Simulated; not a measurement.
Reactions of `C[CH2][Al]([OH])[Cl]`.

Isolated molecules relaxed with PBE0-D4/def2-TZVP; ΔE leaves out vibrations. CCSD(T)/CBS is the MP2 limit (def2-TZVPP, def2-QZVPP) plus CCSD(T) − MP2 in def2-TZVPP, frozen cores. This one scheme is used for every species. Each species was taken in one conformer, which may not be the lowest.

| reaction | HF/CBS(def2) (kJ/mol) |
| --- | --- |
| `C[CH2][Al]([OH])[Cl]` + `B[SiH2]O` → `B[SiH2]OCC` + `[OH][AlH][Cl]` | 54 |
| `C[CH2][Al]([OH])[Cl]` + `COC(=O)O` → `CCOC(=O)OC` + `[OH][AlH][Cl]` | 49 |
| `C[CH2][Al]([OH])[Cl]` + HCl → `[OH][Al]([Cl])[Cl]` + `CC` | -184 |
| `C[CH2][Al]([OH])[Cl]` + CH₃OH → `O[CH2][Al]([OH])[Cl]` + `CC` | 14 |
| `C[CH2][Al]([OH])[Cl]` + H₂ → `[OH][AlH][Cl]` + `CC` | -58 |

Problem. Give the CCSD(T)/CBS values in the same order. (Estimate.)

Solution. The calculation gave: 73, 63, -162, 13, -27 kJ/mol.

Largest T1 diagnostic: 0.014, for `COC(=O)O`.

Wall times of runs on species here: CCSD(T)/def2-QZVPP single point (5 runs), 0.15 s to 4.8 min each. They ran on 2 threads (processor not recorded). Development build of the program.
